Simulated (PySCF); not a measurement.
One molecule, many functionals

C3H6O2Si.
Structure used (PBE0-D3(BJ)/def2-SVP), in Å, numbered top down from 1:
```xyz
12
C3H6O2Si angstrom
C      2.4005   -0.0836   -0.7766
C      1.4206   -0.4842    0.0414
Si     0.0422    0.6303    0.6055
C     -1.6225   -0.2782    0.2467
O     -1.7037   -1.4594    0.0261
O     -2.6990    0.5203    0.2996
H      2.4500    0.9398   -1.1660
H      3.1998   -0.7600   -1.0995
H      1.4154   -1.5253    0.3882
H      0.0896    1.9380   -0.1113
H      0.0630    0.8684    2.0812
H     -3.4749   -0.0444    0.1335
```

Linear-response calculations in the def2-SVPD basis (PySCF; singlets by full response, triplets Tamm–Dancoff, core orbitals frozen in the response; HF means time-dependent Hartree–Fock). 'Strongest' is the level of largest summed f among the singlets computed (10 roots, of which the last may lack a degenerate partner); it can jump between rows when another state enters that window. S1 is the lowest singlet of each run and needn't be the same state throughout; f(S1) is that of one state. The structure is a single PBE0-D3(BJ)/def2-SVP conformer in the gas phase; no vibrational or solvent corrections.

| functional | kind | S1 (eV) | f(S1) | strongest (eV) | T1 (eV) | HOMO (eV) | gap (eV) | ionisation energy, ΔSCF (eV) |
| --- | --- | --- | --- | --- | --- | --- | --- | --- |
| LDA | LDA | 4.64 | 0.011 | 6.61 | 4.22 | -6.59 | 4.44 | 10.15 |
| PBE | GGA | 4.66 | 0.011 | 6.74 | 4.15 | -6.41 | 4.48 | 9.36 |
| B3LYP | global hybrid, 20% exact exchange | 5.03 | 0.004 | 7.09 | 4.25 | -7.64 | 6.50 | 9.74 |
| PBE0 | global hybrid, 25% exact exchange | 5.06 | 0.004 | 7.13 | 4.16 | -7.86 | 6.95 | 9.77 |
| CAM-B3LYP | range-separated hybrid | 5.12 | 0.003 | 7.01 | 4.20 | -9.27 | 9.53 | 10.08 |
| wB97X-D | range-separated hybrid | 5.12 | 0.003 | 7.01 | 4.33 | -9.74 | 10.67 | 10.01 |
| LC-wPBE | range-separated hybrid | 5.14 | 0.003 | 7.31 | 4.05 | -10.57 | 12.01 | 10.30 |
| HF | Hartree–Fock | 5.68 | 0.005 | 7.23 | 3.51 | -10.60 | 12.85 | not settled |

Problem. What does BHandHLYP (global hybrid, 50% exact exchange) give?

Solution. S1 (eV) 5.28, f(S1) 0.004, strongest (eV) 7.14, T1 (eV) 4.07, HOMO (eV) -9.08, gap (eV) 9.28, ionisation energy, ΔSCF (eV) 10.05. S1 runs from 4.64 eV (LDA) to 5.68 eV (HF), a spread of 1.03 eV, while the orbital gap spreads over 8.4 eV. Along PBE (0%), B3LYP (20%), PBE0 (25%), BHandHLYP (50%), HF (100%) S1 rises with the share of exact exchange. −ε(HOMO) comes closest to its own ΔSCF ionisation energy with LC-wPBE (+0.27 eV) and misses most with LDA (-3.56 eV). 'Not settled' means that the ion's SCF failed to converge or may have ended in another state than the lowest.

Cost: 9 timed runs behind this (inputs of 12 atoms) took 14 s to 1.9 min of wall time each (median 72 s), on one thread of Arm Neoverse V1. Of these: TDDFT HF/def2-SVPD, 14 s; TDDFT LDA/def2-SVPD, 68 s; TDDFT BHandHLYP/def2-SVPD, 68 s; TDDFT wB97X-D/def2-SVPD, 74 s; TDDFT CAM-B3LYP/def2-SVPD, 90 s; TDDFT LC-wPBE/def2-SVPD, 1.9 min. Each time covers all that its run computed. The hosts were shared with other jobs.
